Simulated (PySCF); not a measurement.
# `F[C@@H]1[C@@H](Br)[C@@H]1C(Cl)Cl`, C4H4BrCl2F

Geometry:
```csv
atom,x (Å),y (Å),z (Å)
F1,-0.169,0.596,1.997
C2,-0.885,0.431,0.858
C3,-0.845,-0.916,0.216
Br4,-2.433,-1.603,-0.597
C5,-0.133,0.243,-0.432
C6,1.367,0.263,-0.424
Cl7,1.949,1.904,-0.792
Cl8,1.998,-0.883,-1.640
H9,-1.796,1.016,0.887
H10,-0.257,-1.696,0.680
H11,-0.576,0.669,-1.325
H12,1.782,-0.025,0.545
```

The calculation used TDDFT CAM-B3LYP/def2-SVPD circular dichroism and optical rotation, one conformer, gas phase (PySCF 2.14.0). Geometry: GFN2-xTB.

The molecule is flexible and this is one conformer; a measurement averages over conformers. The calculation is non-relativistic, which matters for the atoms heavier than Zn.

Question: Draw the ECD and absorption spectra from the lowest 8 states, each a Gaussian of half-width 0.35 eV at 1/e height.

Answer: 
| E (eV) | λ (nm) | Δε (L mol⁻¹ cm⁻¹) | ε (L mol⁻¹ cm⁻¹) |
| --- | --- | --- | --- |
| 5.33 | 233 | +0.17 | 9.58 |
| 5.43 | 228 | +0.34 | 21.6 |
| 5.53 | 224 | +0.60 | 43 |
| 5.63 | 220 | +0.88 | 75.7 |
| 5.73 | 216 | +1.07 | 119 |
| 5.83 | 213 | +1.07 | 168 |
| 5.93 | 209 | +0.86 | 212 |
| 6.03 | 206 | +0.51 | 237 |
| 6.13 | 202 | +0.18 | 234 |
| 6.23 | 199 | -0.01 | 202 |
| 6.33 | 196 | +0.01 | 158 |
| 6.43 | 193 | +0.28 | 125 |
| 6.53 | 190 | +0.86 | 124 |
| 6.63 | 187 | +1.82 | 174 |
| 6.73 | 184 | +3.13 | 282 |
| 6.83 | 181 | +4.59 | 456 |
| 6.93 | 179 | +5.80 | 716 |
| 7.03 | 176 | +6.35 | 1110 |
| 7.13 | 174 | +6.00 | 1670 |
| 7.23 | 171 | +4.84 | 2410 |
| 7.33 | 169 | +3.36 | 3210 |
| 7.43 | 167 | +2.23 | 3840 |
| 7.53 | 165 | +1.93 | 4050 |

Δε uses R in velocity form, ε uses f in length form. Only the states computed contribute, so the short-wavelength end is incomplete.

Cost: the PySCF run behind this (12 atoms in its input) took 2.1 min (wall time) on one thread of Arm Neoverse V2, with a peak memory of 1.2 GiB. The host was shared with other jobs, which can slow a run.
